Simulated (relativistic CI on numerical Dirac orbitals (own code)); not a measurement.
## Ts⁸⁵⁺: sensitivity of the levels to the model

Base calculation: Dirac-Coulomb-Breit CI, orbitals from a KLI potential per configuration, a model potential for QED, unscaled Slater integrals.

Configurations in the expansion (outside the closed core [Ar] 3d10): 4s2 4p2, 4s2 4p 4d, 4s 4p3, 4s2 4d2, 4s2 4p 4f, 4p4, 4s 4p2 4d, 4s2 4f2, 4s 4p2 4f, 4s2 4d 4f, 4p2 4d2, 4s 4p 4d2, 4p2 4f2, 4p3 4d, 4s 4p 4d 4f, 4p3 4f, 4s2 4p 5s, 4s2 4d 5s, 4s 4p 4f2, 4s2 4f 5s, 4s2 4p 5p, 4p2 4d 4f, 4s 4p 4d 5s, 4s2 4p 5d, 4p3 5s, 4s 4p2 5s, 4s2 4p 5f, 4s 4p 4f 5s, 4s2 4p 5g, 4s2 5s2, 4s 4p2 5p, 4p2 4d 5s, 4s2 4p 6s, 4p2 4f 5s, 4s 4p2 5d, 4s2 4p 6p. Levels of other configurations are missing.

Variants: (1) valence Slater integrals scaled by 0.9; (2) one mean potential for all configurations. Shifts of the energy above 4s2 4p2 3P_0, in eV, for the lowest level and the first level of each name with at least 55 % of one term (blank where a level changes its place among those of its configuration and J or its character, or is not in the variant):

| Level | Base | Δ(1) | Δ(2) |
| --- | --- | --- | --- |
| 4s2 4p2 3P_0 | 0.00 | 0.00 | 0.00 |
| 4s2 4p2 3P_1 | 1242.08 | +1.02 | -0.02 |
| 4s2 4p2 1D_2 | 1249.04 | +0.34 | -0.02 |
| 4s2 4p 4d 3F°_2 | 1556.47 | +2.24 | -0.45 |
| 4s2 4p 4f 3G_3 | 2114.50 | +1.18 | -1.04 |
| 4s2 4p2 3P_2 | 2498.49 | +1.16 | -0.03 |
| 4s2 4p2 1S_0 | 2515.69 | -0.43 | -0.03 |
| 4s 4p3 3D°_3 | 2712.47 | +2.02 | -0.09 |
| 4s 4p3 3P°_0 | 2721.22 | +1.51 | -0.11 |
| 4s 4p3 1D°_2 | 2739.19 | -0.10 | -0.12 |
| 4s2 4p 4d 3P°_0 | 2834.74 | -0.34 | -0.44 |
| 4p4 3P_2 | 2960.31 | +2.62 | -0.29 |
| 4s 4p2 4d 5D_0 | 3004.00 | +4.12 | -0.52 |
| 4s2 4p 4d 3F°_4 | 3021.61 | +2.46 | -0.46 |
| 4s 4p2 4d 3F_2 | 3040.84 | +1.33 | -0.56 |
| 4s2 4p 4d 3D°_3 | 3054.02 | -0.87 | -0.46 |
| 4s2 4p 4d 1P°_1 | 3061.08 | -1.42 | -0.46 |
| 4s 4p2 4d 3P_0 | 3083.22 | -2.71 | -0.56 |
| 4s2 4d2 3F_2 | 3164.29 | -0.62 | -0.83 |
| 4s2 4d2 3P_0 | 3183.07 | -2.39 | -0.82 |
| 4s 4p2 4d 3G_5 | 3231.75 | +2.89 | -0.54 |

At this charge energies of transitions that change n are usually good to better than 1 %, and those within a shell (Δn = 0) to a few per cent.

Ionisation energy from the two ground configurations alone: base 8764.95 eV.

LS names give the leading component of a level, which can be under half, so a name can repeat, a term be missing and a line seem to break the LS rules.

Time and hardware: 3 timed runs behind this took 2.2 to 3.4 s of wall time each, on one thread (processor not recorded).
